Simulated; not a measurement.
Reaction (cleavage of the Si–Si bond): `CN[SiH]([SiH3])Cl` + `[OH][SbH2]` → `[SiH3][O][SbH2]` + `CN[SiH2]Cl`

Isolated molecules relaxed with PBE0-D4/def2-TZVP; ΔE leaves out vibrations. CCSD(T)/CBS adds triple-zeta CCSD(T) − MP2 to the extrapolated MP2 energy (def2 sets, frozen cores). Functionals use def2-TZVPP. HSE06 is defined as in plane-wave codes. def2 core potentials past Kr. For Sb outer-core shells are correlated without core-valence functions, which leaves a few kJ/mol of doubt a bond. One conformer a species, not always the lowest.

**Question.** Is it downhill or uphill in electronic energy at CCSD(T)/CBS, and by how much? (Estimate.)

**Answer.** Computed: Downhill: ΔE = -1.05 eV.

**Question.** What do these levels give: LDA (SPW92), revPBE-D4, B97M-V, PBE0-D4, r2SCANh-D4, HSE06-D4, CAM-B3LYP-D4, BLYP, HF/def2-SVP, CCSD(T)/def2-TZVPP, HF/def2-QZVPP, CCSD/CBS(def2)? (An estimate is asked.)

**Answer.** The program gave: LDA (SPW92) -0.78, revPBE-D4 -0.75, B97M-V -1.01, PBE0-D4 -0.86, r2SCANh-D4 -0.99, HSE06-D4 -0.86, CAM-B3LYP-D4 -1.11, BLYP -1.01, HF/def2-SVP -1.31, CCSD(T)/def2-TZVPP -1.07, HF/def2-QZVPP -1.41, CCSD/CBS(def2) -1.10 eV.

Largest T1 diagnostic among the species: 0.014.

From PBE to PBE0 (25 % exact exchange), in def2-TZVPP and without D4, ΔE moves by −0.10 eV. In def2-TZVPP, CCSD(T) changes the Hartree–Fock value by +0.32 eV (the triples alone add +0.05 eV) and MP2 changes it by +0.24 eV. The D4 term adds +0.05 eV with B3LYP and +0.03 eV with PBE0; it sums over pairs of atoms, weighted by their polarisabilities, and B3LYP, whose exchange is more repulsive, gets the larger term.

B3LYP here is the variant with VWN-RPA as its local correlation; programs differ in this.

Wall times of runs on species here (5 to 13 atoms): revPBE-D4/def2-TZVPP single point (4 runs), 1 to 4.8 s each; CAM-B3LYP-D4/def2-TZVPP single point (4 runs), 1.4 to 9.5 s each; B97M-V/def2-TZVPP single point (4 runs), 4.3 to 23 s each; PBE0-D4/def2-TZVP vibrational analysis (4 runs), 27 s to 6.6 min each. They ran on 2 to 4 threads of Arm Neoverse V1 or Arm Neoverse V2 (where recorded). Some hosts were shared, so the times are rough. The program was a development build.
